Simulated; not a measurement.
Compare A (`CB(N)C=[Se]`) with its isomer B (`CBNC=[Se]`).

Isolated molecules relaxed with PBE0-D4/def2-TZVP; ΔE leaves out vibrations. CBS: MP2 limit from def2 TZ/QZ plus the TZ coupled-cluster correction, frozen cores. DFT in def2-TZVPP. For Se outer-core shells are correlated without core-valence functions, which leaves a few kJ/mol of doubt a bond. Scalar relativity is left out up to krypton. One conformer a species, not always the lowest.

A:

```xyz
11

C     0.285   -0.442   -1.314
B     0.053   -0.014    0.175
N     0.852   -0.505    1.210
C    -1.081    0.987    0.610
Se   -2.258    1.719   -0.470
H    -0.625   -0.877   -1.738
H     0.504    0.433   -1.935
H     1.099   -1.160   -1.439
H     1.607   -1.153    1.061
H     0.727   -0.247    2.175
H    -1.163    1.259    1.666
```

B:

Z-matrix (Å, degrees):
```
C
B 1 1.557
H 1 1.096 2 109.1
H 1 1.090 2 117.1 3 -123.2
H 1 1.096 2 108.9 3 114.0
N 2 1.428 1 124.7 3 124.8
H 2 1.197 1 120.7 3 -55.4
C 6 1.354 2 128.0 1 -0.1
H 6 1.013 2 119.2 1 179.8
Se 8 1.768 6 125.5 2 179.9
H 8 1.086 6 114.0 2 -0.1
```

Problem. Which isomer does CCSD(T)/CBS put lower? Give the gap. (Best estimate.)

Solution. The calculation gave: A, by 18.8 kJ/mol.

Problem. Give E(B) − E(A) in kJ/mol with CCSD(T)/def2-TZVPP, MP2/def2-TZVPP, PBE-D4, PBE0-D4, HF/def2-TZVPP, B2PLYP, ωB97M-V. (Estimate.)

Solution. The program gave: CCSD(T)/def2-TZVPP 18.5, MP2/def2-TZVPP 18.4, PBE-D4 4.3, PBE0-D4 4.4, HF/def2-TZVPP -2.5, B2PLYP 8.3, ωB97M-V 11.2. The order is the other way round with HF/def2-TZVPP.

Largest T1 diagnostic: 0.017.

In def2-TZVPP, CCSD(T) changes the Hartree–Fock value by +21.0 kJ/mol (the triples alone add +0.7 kJ/mol) and MP2 changes it by +20.9 kJ/mol.

Wall-clock times of runs on species here (11 atoms): PBE-D4/def2-TZVPP single point (2 runs), 2.6 to 3 s each; PBE0-D4/def2-TZVPP single point (2 runs), 3 to 3.4 s each; wB97M-V/def2-TZVPP single point (2 runs), 12 to 13 s each; PBE0-D4/def2-TZVP relaxation (2 runs), 26 to 37 s each; CCSD(T)/def2-TZVPP single point (2 runs), 3.7 to 4.1 min each; PBE0-D4/def2-TZVP vibrational analysis, 7.5 min. They ran on 4 threads of Arm Neoverse V2 (where recorded). Some hosts were shared, so the times are rough. The program was a development build.
